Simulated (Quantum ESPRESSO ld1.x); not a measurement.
Input file for ld1.x (Quantum ESPRESSO 7.5):

```
 &input
    atom='No',
    iswitch=1,
    rel=2,
    dft='OLYP',
    config='[Xe] 4f14 5d10 5f14 6s1 6p6 6d1 7s0 7p0',
    rel_dist='energy',
    lsmall=.true.,
    prefix='ld1',
    max_out_wfc=37,
    file_charge='ld1.rho',
 /
```

Command: `OMP_NUM_THREADS=1 ld1.x < ld1.in > ld1.out`

It prints (banner and zero overlaps left out):

```
     Program LD1 v.7.5 starts

     Message from routine set_dft_from_name:
     OPTX untested! please test
     Message from routine set_dft_from_name:
     OPTX untested! please test
     --------------------------- All-electron run ----------------------------

     dirac relativistic calculation

     atomic number is102.00
     dft =OLYP   lsd =0 sic =0 latt =0  beta=0.20 tr2=1.0E-14
     Exchange-correlation= OLYP
                           (   0   3   6   3   0   0   0)
     mesh =2155 r(mesh) = 100.18587 a.u. xmin = -8.00 dx = 0.00800
     1 Ry =  13.60569312 eV, c = 137.03599908

     n l j   nl                  e(Ry)          e(Ha)          e(eV)
     Spin orbit split results
     1 0 0.5 1S 1( 2.00)    -11025.2175     -5512.6088   -150005.7259
     2 0 0.5 2S 1( 2.00)     -2146.5118     -1073.2559    -29204.7807
     2 1 0.5 2P 1( 2.00)     -2074.7950     -1037.3975    -28229.0235
     2 1 1.5 2P 1( 4.00)     -1597.1958      -798.5979    -21730.9558
     3 0 0.5 3S 1( 2.00)      -559.8200      -279.9100     -7616.7392
     3 1 0.5 3P 1( 2.00)      -527.5892      -263.7946     -7178.2162
     3 1 1.5 3P 1( 4.00)      -414.5403      -207.2701     -5640.1078
     4 0 0.5 4S 1( 2.00)      -151.6387       -75.8194     -2063.1500
     4 1 0.5 4P 1( 2.00)      -136.7634       -68.3817     -1860.7614
     4 1 1.5 4P 1( 4.00)      -105.7739       -52.8869     -1439.1269
     3 2 1.5 3D 1( 4.00)      -366.4138      -183.2069     -4985.3142
     3 2 2.5 3D 1( 6.00)      -345.0775      -172.5387     -4695.0186
     5 0 0.5 5S 1( 2.00)       -36.1096       -18.0548      -491.2955
     5 1 0.5 5P 1( 2.00)       -29.9244       -14.9622      -407.1429
     5 1 1.5 5P 1( 4.00)       -21.7514       -10.8757      -295.9431
     4 2 1.5 4D 1( 4.00)       -83.0576       -41.5288     -1130.0564
     4 2 2.5 4D 1( 6.00)       -77.6317       -38.8158     -1056.2325
     4 3 2.5 4F 1( 6.00)       -47.6635       -23.8317      -648.4948
     4 3 3.5 4F 1( 8.00)       -46.1367       -23.0683      -627.7212
     5 2 1.5 5D 1( 4.00)       -12.8991        -6.4495      -175.5010
     5 2 2.5 5D 1( 6.00)       -11.7025        -5.8512      -159.2204
     5 3 2.5 5F 1( 6.00)        -1.9387        -0.9694       -26.3774
     5 3 3.5 5F 1( 8.00)        -1.7605        -0.8802       -23.9522
     6 0 0.5 6S 1( 1.00)        -6.0917        -3.0459       -82.8819
     6 1 0.5 6P 1( 2.00)        -4.2278        -2.1139       -57.5227
     6 1 1.5 6P 1( 4.00)        -2.9455        -1.4727       -40.0755
     6 2 1.5 6D 1( 1.00)        -1.0964        -0.5482       -14.9170
     6 2 2.5 6D 1( 0.00)        -1.0250        -0.5125       -13.9460
     7 0 0.5 7S 1( 0.00)        -1.2557        -0.6279       -17.0849
     7 1 0.5 7P 1( 0.00)        -0.9263        -0.4631       -12.6027
     7 1 1.5 7P 1( 0.00)        -0.7989        -0.3994       -10.8692
     Averaged results
     1 0     1S 1( 2.00)    -11025.2175     -5512.6088   -150005.7259
     2 0     2S 1( 2.00)     -2146.5118     -1073.2559    -29204.7807
     2 1     2P 1( 6.00)     -1756.3955      -878.1978    -23896.9784
     3 0     3S 1( 2.00)      -559.8200      -279.9100     -7616.7392
     3 1     3P 1( 6.00)      -452.2232      -226.1116     -6152.8106
     4 0     4S 1( 2.00)      -151.6387       -75.8194     -2063.1500
     4 1     4P 1( 6.00)      -116.1037       -58.0519     -1579.6718
     3 2     3D 1(10.00)      -353.6120      -176.8060     -4811.1368
     5 0     5S 1( 2.00)       -36.1096       -18.0548      -491.2955
     5 1     5P 1( 6.00)       -24.4758       -12.2379      -333.0097
     4 2     4D 1(10.00)       -79.8020       -39.9010     -1085.7621
     4 3     4F 1(14.00)       -46.7910       -23.3955      -636.6242
     5 2     5D 1(10.00)       -12.1811        -6.0906      -165.7327
     5 3     5F 1(14.00)        -1.8368        -0.9184       -24.9916
     6 0     6S 1( 1.00)        -6.0917        -3.0459       -82.8819
     6 1     6P 1( 6.00)        -3.3729        -1.6865       -45.8912
     6 2     6D 1( 1.00)        -1.0536        -0.5268       -14.3344
     7 0     7S 1( 0.00)        -1.2557        -0.6279       -17.0849
     7 1     7P 1( 0.00)        -0.8413        -0.4207       -11.4470

     final scf error:  5.3E-15 reached in  36 iterations

     Etot =  -73640.303935 Ry,  -36820.151967 Ha,-1001927.376817 eV

     Ekin =   97081.260421 Ry,   48540.630211 Ha, 1320857.837287 eV
     Encl = -196453.984052 Ry,  -98226.992026 Ha,-2672892.619798 eV
     Eh   =   26922.751992 Ry,   13461.375996 Ha,  366302.701627 eV
     Exc  =   -1190.332296 Ry,    -595.166148 Ha,  -16195.295934 eV

     normalization and overlap integrals

     s(1S/1S) =  1.000000  <r> =   0.0116  <r2> =    0.0002  r(max) =   0.0066
     s(2S/2S) =  1.000000  <r> =   0.0477  <r2> =    0.0028  r(max) =   0.0407
     s(2P/2P) =  1.000000  <r> =   0.0380  <r2> =    0.0019  r(max) =   0.0291
     s(2P/2P) =  1.000000  <r> =   0.0497  <r2> =    0.0030  r(max) =   0.0388
     s(3S/3S) =  1.000000  <r> =   0.1251  <r2> =    0.0181  r(max) =   0.1171
     s(3P/3P) =  1.000000  <r> =   0.1168  <r2> =    0.0161  r(max) =   0.1072
     s(3P/3P) =  1.000000  <r> =   0.1377  <r2> =    0.0221  r(max) =   0.1278
     s(4S/4S) =  1.000000  <r> =   0.2695  <r2> =    0.0822  r(max) =   0.2585
     s(4P/4P) =  1.000000  <r> =   0.2664  <r2> =    0.0810  r(max) =   0.2544
     s(4P/4P) =  1.000000  <r> =   0.3059  <r2> =    0.1064  r(max) =   0.2914
     s(3D/3D) =  1.000000  <r> =   0.1180  <r2> =    0.0163  r(max) =   0.0974
     s(3D/3D) =  1.000000  <r> =   0.1239  <r2> =    0.0179  r(max) =   0.1022
     s(5S/5S) =  1.000000  <r> =   0.5451  <r2> =    0.3325  r(max) =   0.5226
     s(5P/5P) =  1.000000  <r> =   0.5606  <r2> =    0.3534  r(max) =   0.5353
     s(5P/5P) =  1.000000  <r> =   0.6436  <r2> =    0.4652  r(max) =   0.6084
     s(4D/4D) =  1.000000  <r> =   0.2990  <r2> =    0.1030  r(max) =   0.2778
     s(4D/4D) =  1.000000  <r> =   0.3101  <r2> =    0.1106  r(max) =   0.2891
     s(4F/4F) =  1.000000  <r> =   0.2918  <r2> =    0.0988  r(max) =   0.2405
     s(4F/4F) =  1.000000  <r> =   0.2971  <r2> =    0.1023  r(max) =   0.2444
     s(5D/5D) =  1.000000  <r> =   0.7000  <r2> =    0.5568  r(max) =   0.6434
     s(5D/5D) =  1.000000  <r> =   0.7281  <r2> =    0.6023  r(max) =   0.6643
     s(5F/5F) =  1.000000  <r> =   1.0051  <r2> =    1.2285  r(max) =   0.7734
     s(5F/5F) =  1.000000  <r> =   1.0400  <r2> =    1.3226  r(max) =   0.7922
     s(6S/6S) =  1.000000  <r> =   1.1971  <r2> =    1.6018  r(max) =   1.0909
     s(6P/6P) =  1.000000  <r> =   1.3265  <r2> =    1.9793  r(max) =   1.1818
     s(6P/6P) =  1.000000  <r> =   1.5965  <r2> =    2.8726  r(max) =   1.3980
     s(6D/6D) =  1.000000  <r> =   2.4460  <r2> =    7.0009  r(max) =   1.8946
     s(6D/6D) =  1.000000  <r> =   2.6085  <r2> =    7.9530  r(max) =   2.0199
     s(7S/7S) =  1.000000  <r> =   3.1446  <r2> =   11.0557  r(max) =   2.7816
     s(7P/7P) =  1.000000  <r> =   3.7821  <r2> =   15.9495  r(max) =   3.3704
     s(7P/7P) =  1.000000  <r> =   4.3351  <r2> =   20.8278  r(max) =   3.9552

     ------------------------ End of All-electron run ------------------------
```

Run on one thread of a shared host, so times are rough (Intel(R) Xeon(R) Processor @ 2.60GHz): 0.95 s of CPU time, 2 s wall, 36 iterations on 2155 mesh points.
